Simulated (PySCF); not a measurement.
**Continuum solvent and chemical shifts**

Molfile (atoms numbered from 1):
```
C5H12N2Si
     RDKit          3D

 20 21  0  0  0  0  0  0  0  0999 V2000
   -2.2378   -0.2262   -0.9025 C   0  0  0  0  0  0  0  0  0  0  0  0
   -0.7436   -0.3338   -1.2074 C   0  0  0  0  0  0  0  0  0  0  0  0
   -0.0479   -0.3131    0.0668 N   0  0  0  0  0  0  0  0  0  0  0  0
    1.3231   -0.6728    0.0819 C   0  0  0  0  0  0  0  0  0  0  0  0
    2.2695    0.0253    1.0090 C   0  0  0  0  0  0  0  0  0  0  0  0
    2.3652    0.2676   -0.4692 C   0  0  0  0  0  0  0  0  0  0  0  0
   -0.9839    0.4991    1.2855 Si  0  0  0  0  0  4  0  0  0  0  0  0
   -2.3569    0.6704    0.2360 N   0  0  0  0  0  0  0  0  0  0  0  0
   -2.6421   -1.2385   -0.6945 H   0  0  0  0  0  0  0  0  0  0  0  0
   -2.7775    0.1653   -1.7818 H   0  0  0  0  0  0  0  0  0  0  0  0
   -0.5294   -1.2688   -1.7550 H   0  0  0  0  0  0  0  0  0  0  0  0
   -0.4219    0.5044   -1.8599 H   0  0  0  0  0  0  0  0  0  0  0  0
    1.5212   -1.7430   -0.0823 H   0  0  0  0  0  0  0  0  0  0  0  0
    3.0435   -0.5724    1.4967 H   0  0  0  0  0  0  0  0  0  0  0  0
    1.8775    0.8375    1.6286 H   0  0  0  0  0  0  0  0  0  0  0  0
    2.0070    1.2309   -0.8421 H   0  0  0  0  0  0  0  0  0  0  0  0
    3.2159   -0.1488   -1.0155 H   0  0  0  0  0  0  0  0  0  0  0  0
   -0.4594    1.8241    1.7549 H   0  0  0  0  0  0  0  0  0  0  0  0
   -1.1721   -0.3247    2.5275 H   0  0  0  0  0  0  0  0  0  0  0  0
   -3.2997    0.8500    0.5566 H   0  0  0  0  0  0  0  0  0  0  0  0
  1  2  1  0
  2  3  1  0
  3  4  1  0
  4  5  1  0
  5  6  1  0
  3  7  1  0
  7  8  1  0
  8  1  1  0
  6  4  1  0
  1  9  1  0
  1 10  1  0
  2 11  1  0
  2 12  1  0
  4 13  1  0
  5 14  1  0
  5 15  1  0
  6 16  1  0
  6 17  1  0
  7 18  1  0
  7 19  1  0
  8 20  1  0
M  END
```

GIAO PBE0/pcSseg-1 in PySCF 2.14.0 with density-fitted response routines on one PBE0-D3(BJ)/def2-SVP conformer, non-relativistic, equivalent nuclei averaged. Solvents enter as an IEF-PCM continuum (cyclohexane with ε = 2.0, acetonitrile with ε = 35.7) around the gas-phase geometry. Shifts are referred to TMS computed in the same medium.

Gas phase, δ in ppm: C2 50.8, C1 47.4, C4 29.3, C5/C6 7.7, Si7 -31.6, H18/H19 5.09, H9/H10 3.20, H11/H12 2.76, H13 2.24, H15/H16 0.46, H14/H17 0.44, H20 -0.32. Dipole moment 0.99 D.

(1) How does each δ change in the continuum?

(2) Which nuclei move most (in ppm), and what does the model miss?

Answers

(1) 
```csv
atoms,environment,"Δδ, cyclohexane","Δδ, acetonitrile"
C2,sp3 CH2 bonded to N,+0.3,+0.9
C1,sp3 CH2 bonded to N,+0.3,+0.8
C4,three-membered-ring carbon,+0.2,+0.4
C5/C6,three-membered-ring carbon,+0.1,+0.2
Si7,"silicon bonded to 2 N, 2 H, in a 5-membered ring",-0.3,-0.7
H18/H19,"hydrogen on a silicon bonded to 2 N, in a 5-membered ring",-0.04,-0.10
H9/H10,hydrogen on an sp3 CH2 bonded to N,+0.02,+0.04
H11/H12,hydrogen on an sp3 CH2 bonded to N,+0.02,+0.04
H13,hydrogen on a three-membered-ring carbon,+0.03,+0.08
H15/H16,hydrogen on a three-membered-ring carbon,+0.01,+0.01
H14/H17,hydrogen on a three-membered-ring carbon,+0.04,+0.10
H20,"hydrogen on a nitrogen bonded to C, Si, in a 5-membered ring",+0.23,+0.59
```

Changes are relative to the gas phase. The dipole moment becomes 1.10 D in cyclohexane, 1.28 D in acetonitrile.

(2) C2 (sp3 CH2 bonded to N, +0.9 ppm) in acetonitrile. A continuum only polarises the solute; specific hydrogen bonds, the anisotropy of aromatic solvents and changes of geometry or conformer are outside it.

Cost: 3 timed runs behind this (PBE0/pcSseg-1 NMR shielding; inputs of 20 atoms) took 87 to 95 s of wall time each, on one thread of Intel Xeon at 2.5 GHz. The hosts were shared with other jobs, which can slow a run.
